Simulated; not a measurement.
The numbers below are computed, except where a source is named.
Ionisation ladder of argon, from Ar to Ar17+. Each ion is in the ground configuration listed by NIST, and IE = E(next ion) - E(this ion), with E = 0 for the bare nucleus. Level of theory: scalar-relativistic Kohn-Sham, BLYP, spin-polarised, spherical densities, finite nucleus; open shells are filled with parallel spins first; Fermi nuclear charge, rms radius 3.4274 fm (a radial shooting solver on a logarithmic mesh with Libxc functionals).

| species | configuration | E (hartree) | IE, Delta-SCF (eV) | IE, NIST (eV) | kind | error (eV) |
|---|---|---|---|---|---|---|
| Ar | [Ar] | -529.43587 | 15.661 | 15.760 | exp. | -0.098 |
| Ar+ | [Ne] 3s2 3p5 | -528.86033 | 27.574 | 27.630 | exp. | -0.056 |
| Ar2+ | [Ne] 3s2 3p4 | -527.84701 | 40.537 | 40.74 | semi-emp. | -0.198 |
| Ar3+ | [Ne] 3s2 3p3 | -526.35732 | 58.934 | 59.6 | semi-emp. | -0.646 |
| Ar4+ | [Ne] 3s2 3p2 | -524.19153 | 74.732 | 74.8 | semi-emp. | -0.108 |
| Ar5+ | [Ne] 3s2 3p1 | -521.44520 | 91.055 | 91.29 | exp. | -0.235 |
| Ar6+ | [Ne] 3s2 | -518.09897 | 124.41 | 124.4 | semi-emp. | 0.0 |
| Ar7+ | [Ne] 3s1 | -513.52711 | 144.87 | 143.46 | semi-emp. | +1.4 |
| Ar8+ | [Ne] | -508.20320 | 423.44 | 422.6 | semi-emp. | +0.8 |
| Ar9+ | [He] 2s2 2p5 | -492.64213 | 480.60 | 479.8 | semi-emp. | +0.8 |
| Ar10+ | [He] 2s2 2p4 | -474.98039 | 538.93 | 540 | semi-emp. | -1.5 |
| Ar11+ | [He] 2s2 2p3 | -455.17499 | 621.50 | 619.0 | semi-emp. | +2.5 |
| Ar12+ | [He] 2s2 2p2 | -432.33543 | 687.79 | 685.5 | semi-emp. | +2.3 |
| Ar13+ | [He] 2s2 2p1 | -407.05964 | 754.63 | 755.1 | semi-emp. | -0.5 |
| Ar14+ | [He] 2s2 | -379.32737 | 852.48 | 855.5 | semi-emp. | -3.0 |
| Ar15+ | [He] 2s1 | -347.99919 | 920.61 | 918.38 | theory | +2.2 |
| Ar16+ | [He] | -314.16733 | 4122.8 | 4120.7 | theory | +2.1 |
| Ar17+ | 1s1 | -162.65858 | 4426.2 | 4426.2 | theory | -0.1 |

Reference values: NIST Atomic Spectra Database (exp. = measured, semi-emp. = semi-empirical, theory = theoretical value adopted there). Errors are taken from the NIST values before rounding. The ionisation energy per charge of the ion left behind rises most, in proportion, at Ar16+ ([He]), from 57.538 to 242.52 eV. Against the entries that are not theoretical the mean signed error is -0.1 % and the largest -1.1 %. Open shells are spherical and high-spin; term and fine-structure splittings are not resolved.

Cost: 18 timed runs behind this took 0.04 to 0.16 s of wall time each (median 0.1 s), on one thread (processor not recorded).
